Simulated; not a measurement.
Effect of the nuclear size on neutral mendelevium, [Rn] 5f13 7s2. Calculated with a radial shooting solver on a logarithmic mesh with Libxc functionals: Dirac Kohn-Sham, PBE, spin-unpolarised, spherical densities, finite nucleus; open shells fill j = l - 1/2 first; Fermi nuclear charge, rms radius 5.89 fm. The rms radius is varied about that value; shifts are against it.

\begin{tabular}{lrrrrrrrrr}
rms radius (fm) & total energy shift (eV) & density at nucleus (e/bohr^3) & 1s1/2 shift (meV) & 2s1/2 shift (meV) & 5p1/2 shift (meV) & 6s1/2 shift (meV) & 6p1/2 shift (meV) & 7s1/2 shift (meV) & 7p1/2 (empty) shift (meV) \\ \hline
5.1733 & -202 & 1.456e+07 & -75900 & -14200 & -24.3 & -48.5 & -0.632 & -1.88 & 1.36 \\
5.3913 & -142 & 1.414e+07 & -53200 & -9920 & -17.0 & -34.0 & -0.446 & -1.31 & 0.951 \\
5.8921 & 0 & 1.328e+07 & 0.000 & 0.000 & 0.000 & 0.000 & 0.000 & 0.000 & 0.000 \\
6.0748 & 52.7 & 1.3e+07 & 19800 & 3680 & 6.34 & 12.6 & 0.170 & 0.487 & -0.353 \\
6.9468 & 310 & 1.181e+07 & 116000 & 21700 & 37.5 & 74.2 & 1.03 & 2.87 & -2.08 \\
\end{tabular}

Slopes of the eigenvalues against <r^2> in GHz/fm^2, as finite differences over the two radii next to the reference (eigenvalue slopes, not the field-shift constants of lines): 1s1/2 2250000, 2s1/2 420000, 5p1/2 721, 6s1/2 1440, 6p1/2 19.0, 7s1/2 55.6, 7p1/2 (empty) -40.2.

Run times: 5 timed runs behind this needed 0.21 s of wall time each, on one thread (processor not recorded).
